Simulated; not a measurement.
A set of 12 reactions (group exchange), with CCSD(T)/CBS values in kJ/mol:

| reaction | ΔE |
| --- | --- |
| `C=C(N)S[SiH3]` + `CI` → `C=C(N)CI` + `[SiH3]S` | -18.4 |
| `[BH2][GeH2][O][SiH2]F` + `C/N=C\F` → `F/C=N/[SiH2]F` + `[BH2][GeH2][O]C` | 97.0 |
| `[OH][In]([F])[CH2]F` + `FCCF` → `[OH][InH][F]` + `FCC(F)CF` | -14.9 |
| `COC1(O)BC1` + `CC=N` → `CC(C)=N` + `OC1(O)BC1` | -66.7 |
| `C[Si](C)(S)Cl` + `C#N` → `C[Si](C)(Cl)C#N` + H₂S | 20.7 |
| `[Br][GeH2][Br]` + BH₃ → `[BH2][GeH2][Br]` + HBr | 79.4 |
| `C[NH][In]([CH3])[F]` + `C#C[SeH]` → `[CH3][In]([F])[SeH]` + `C#CNC` | -97.5 |
| `[F][SbH][AlH2]` + SiH₄ → `[F][SbH][SiH3]` + `[AlH3]` | 25.2 |
| `[BH2][GeH2][O][SiH2]F` + CH₃OH → `[BH2][GeH2][OH]` + `CO[SiH2]F` | 14.5 |
| `F[SiH2]BC[SiH3]` + `SSS` → `F[SiH2]SS` + `[SiH3]CBS` | -202.8 |
| `C[O][Mg][NH2]` + `C=NC` → `C=NCC` + `[NH2][Mg][OH]` | -66.4 |
| `[Br][SnH3]` + `CC(Cl)Br` → `C[CH](Cl)[SnH3]` + Br₂ | 169.0 |

Calculated with an electronic-structure code (gas phase, PBE0-D4/def2-TZVP geometries, no zero-point term in ΔE). CCSD(T)/CBS adds triple-zeta CCSD(T) − MP2 to the extrapolated MP2 energy (def2 sets, frozen cores). This one scheme is used for every species. Double bonds are as drawn, so ΔE can hold a change between cis and trans. Functionals use def2-TZVPP. B3LYP here is the variant with VWN-RPA as its local correlation; programs differ in this. Elements past krypton have def2 core potentials. For Br, Ge, I, In, Mg, Sb, Se, Sn outer-core shells are correlated without core-valence functions, which leaves a few kJ/mol of doubt a bond. Scalar relativity is left out up to krypton. Each species was taken in one conformer, which may not be the lowest.

Problem. Give the mean, mean absolute and largest difference (level minus CCSD(T)/CBS, kJ/mol) for: r2SCAN-D4, ωB97X-V, ωB97M-V, B2PLYP, PBE, r2SCAN, PBE0, B3LYP, HF/def2-TZVPP, MP2/def2-TZVPP, CCSD/def2-TZVPP, CCSD(T)/def2-TZVPP, MP2/def2-QZVPP, HF/CBS(def2). (An estimate is asked.)

Solution. Computed: 
| level | mean | mean absolute | largest |
| --- | --- | --- | --- |
| r2SCAN-D4 | -0.9 | 3.8 | -18.0 |
| ωB97X-V | -0.8 | 3.9 | -10.1 |
| ωB97M-V | -1.6 | 3.4 | -11.0 |
| B2PLYP | 0.4 | 3.5 | -7.9 |
| PBE | -0.9 | 7.6 | 18.3 |
| r2SCAN | -0.8 | 3.9 | -18.2 |
| PBE0 | -1.5 | 4.5 | -22.5 |
| B3LYP | 0.3 | 6.8 | -16.7 |
| HF/def2-TZVPP | 1.5 | 10.5 | -27.6 |
| MP2/def2-TZVPP | -0.1 | 4.3 | -17.3 |
| CCSD/def2-TZVPP | -0.6 | 2.2 | -5.4 |
| CCSD(T)/def2-TZVPP | -0.6 | 2.1 | -6.0 |
| MP2/def2-QZVPP | 0.3 | 4.2 | -13.0 |
| HF/CBS(def2) | 1.7 | 10.2 | -26.0 |

The largest T1 diagnostic in the set is 0.017, for `[OH][InH][F]` (customary mark 0.02).

CCSD(T)/CBS is a level of theory with its own doubt, and the functionals carry their triple-zeta basis error, so these figures describe this set and don't rank the functionals.

Wall times of runs on species here (2 to 13 atoms): PBE0-D4/def2-TZVPP single point (47 runs), 0.25 to 7 s each on 2 to 4 threads; B97M-V/def2-TZVPP single point (39 runs), 0.55 to 18 s each on 2 to 4 threads; CCSD(T)/def2-QZVPP single point (10 runs), 3.6 to 87 s each on 2 to 4 threads, plus one NVIDIA H100 GPU for one of the runs; wB97M-V/def2-TZVPP single point (47 runs), 0.7 to 23 s each on 2 to 4 threads; PBE0-D4/def2-TZVP relaxation (47 runs), 0.6 to 67 s each on 2 to 4 threads, plus one NVIDIA H100 GPU for one of the runs; PBE0-D4/def2-TZVP vibrational analysis (39 runs), 2.9 s to 4.8 min each on 2 to 4 threads, plus one NVIDIA H100 GPU for one of the runs. They ran on various AMD EPYC, Arm Neoverse and Intel Xeon processors (where recorded). Some hosts and some GPUs were shared, and the program was a development build.
